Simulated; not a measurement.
The numbers below are computed, except where a source is named.
Neutral silver, configuration [Kr] 4d10 5s1.

Code: a radial shooting solver on a logarithmic mesh with Libxc functionals. Model: non-relativistic Kohn-Sham, PBE, spin-polarised, spherical densities, point nucleus; open shells are filled with parallel spins first (spin-orbit coupling, left out, can overturn this in heavy ions); relativity is left out, which matters for an element this heavy.

Energy parts (hartree):
| part | energy |
|---|---|
| total | -5199.58168 |
| kinetic | 5197.37790 |
| electron-nucleus | -12383.40606 |
| Hartree | 2132.24014 |
| exchange-correlation | -145.79365 |

Orbitals (lengths in bohr, moments of r in powers of bohr):
orbital  occ.  eigenvalue (hartree)   <1/r>      <r^4>
1s up       1             -901.4007   46.48  4.986e-06
1s down     1             -901.4001   46.48  4.986e-06
2s down     1             -129.9766   10.57  0.0009151
2s up       1             -129.9763   10.57  0.0009151
2p down     3             -120.9489   10.57  0.0006043
2p up       3             -120.9489   10.57  0.0006043
3s up       1             -23.71303   3.762    0.04208
3s down     1             -23.71269   3.762    0.04208
3p up       3             -20.07524   3.679    0.04180
3p down     3             -20.07495   3.679    0.04180
3d up       5             -13.35222   3.526    0.03768
3d down     5             -13.35214   3.526    0.03768
4s down     1              -3.22291   1.451      1.534
4s up       1              -3.22272   1.451      1.539
4p up       3              -2.08191   1.333      2.237
4p down     3              -2.08152   1.334      2.219
4d up       5              -0.29228  0.9734      14.29
4d down     5              -0.28571  0.9832      13.05
5s up       1              -0.15844  0.3852      287.8
5s down     0              -0.12984  0.3872      285.3

The highest occupied level is 5s up at -4.311 eV. The electron density at the nucleus is 7.284e+04 e/bohr^3.

Run time: the calculation behind this took 0.24 s (wall time) on one thread (processor not recorded).
